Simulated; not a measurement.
Consider the ligand exchange at the Si–F bond: `CO[Si](F)(Cl)Cl` + `CO[Si](F)(F)S` → `CO[Si](F)(F)S[Si](Cl)(Cl)OC` + H–F.

Computed with an electronic-structure code on PBE0-D4/def2-TZVP structures; ΔE is electronic, products minus reactants. CCSD(T)/CBS adds triple-zeta CCSD(T) − MP2 to the extrapolated MP2 energy (def2 sets, frozen cores). This one scheme is used for every species. Functionals use def2-TZVPP. Each species was taken in one conformer, which may not be the lowest.

```
                      species  BHLYP-D4 energy (Eh)
            `CO[Si](F)(Cl)Cl`           -1425.14485
              `CO[Si](F)(F)S`           -1003.36876
`CO[Si](F)(F)S[Si](Cl)(Cl)OC`           -2328.03089
                          H–F            -100.45188
```

(1) Work out ΔE.

Largest T1 diagnostic among the species: 0.012.

## Answers

(1) ΔE = (-2328.03089) + (-100.45188) − (-1425.14485) − (-1003.36876) = 0.03084 Eh = +0.84 eV. CCSD(T)/CBS gives +0.80 eV.

In def2-TZVPP, CCSD(T) changes the Hartree–Fock value by −0.36 eV (the triples alone add −0.07 eV) and MP2 changes it by −0.46 eV. Leaving LDA and LC-ωPBE aside and taking each functional with its dispersion term where it has one, the values, not all of them listed here, spread over 0.37 eV, from revPBE-D4 to B2PLYP. LDA lies −0.06 eV from PBE without D4.

Wall times of runs on species here (2 to 17 atoms): revPBE-D4/def2-TZVPP single point (4 runs), 0.15 to 14 s each on 2 to 4 threads, plus one NVIDIA H100 GPU for one of the runs; PBE0-D4/def2-TZVP vibrational analysis (3 runs), 1.2 s to 4.9 min each on 2 to 4 threads. The processor was Arm Neoverse N1 (where recorded). Some hosts and some GPUs were shared, and the program was a development build.
